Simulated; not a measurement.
Species: the sulfur ion S+. Configuration: [Ne] 3s2 3p3.

Calculated with a radial shooting solver on a logarithmic mesh with Libxc functionals: Dirac Kohn-Sham, OLYP, spin-unpolarised, spherical densities, finite nucleus; open shells are shared between the two j in proportion to 2j + 1; Fermi nuclear charge, rms radius 3.2611 fm.

Energy parts (eV):
total: -10852.012
kinetic: 10901.097
electron-nucleus: -25716.729
Hartree: 4653.874
exchange-correlation: -690.254

Orbitals (lengths in bohr, moments of r in powers of bohr; <r^-3> diverges for s and p1/2; r(90%) holds 90 % of the orbital's charge):
[
 {"orbital": "1s1/2", "occ.": "2", "eigenvalue (eV)": "-2417.636", "r(90%)": "0.173", "<r^-3>": "-", "<r^4>": "0.0004125", "small-component weight": "3.23e-03"},
 {"orbital": "2s1/2", "occ.": "2", "eigenvalue (eV)": "-224.3407", "r(90%)": "0.747", "<r^-3>": "-", "<r^4>": "0.1334", "small-component weight": "4.95e-04"},
 {"orbital": "2p1/2", "occ.": "2", "eigenvalue (eV)": "-169.8329", "r(90%)": "0.731", "<r^-3>": "-", "<r^4>": "0.1258", "small-component weight": "4.72e-04"},
 {"orbital": "2p3/2", "occ.": "4", "eigenvalue (eV)": "-168.5675", "r(90%)": "0.735", "<r^-3>": "80.80", "<r^4>": "0.1281", "small-component weight": "4.69e-04"},
 {"orbital": "3s1/2", "occ.": "2", "eigenvalue (eV)": "-27.6006", "r(90%)": "2.45", "<r^-3>": "-", "<r^4>": "15.65", "small-component weight": "7.67e-05"},
 {"orbital": "3p1/2", "occ.": "1", "eigenvalue (eV)": "-16.8011", "r(90%)": "2.93", "<r^-3>": "-", "<r^4>": "32.01", "small-component weight": "5.91e-05"},
 {"orbital": "3p3/2", "occ.": "2", "eigenvalue (eV)": "-16.7042", "r(90%)": "2.94", "<r^-3>": "6.245", "<r^4>": "32.48", "small-component weight": "5.88e-05"}
]

The highest occupied level is 3p3/2 at -16.704 eV. Summed over all electrons, <r^2> = 20.93 bohr^2, which gives a Langevin (diamagnetic) susceptibility term of -16.6 x 10^-6 cm^3/mol.

Cost: the run behind this took 0.07 s of wall time on one thread (processor not recorded).
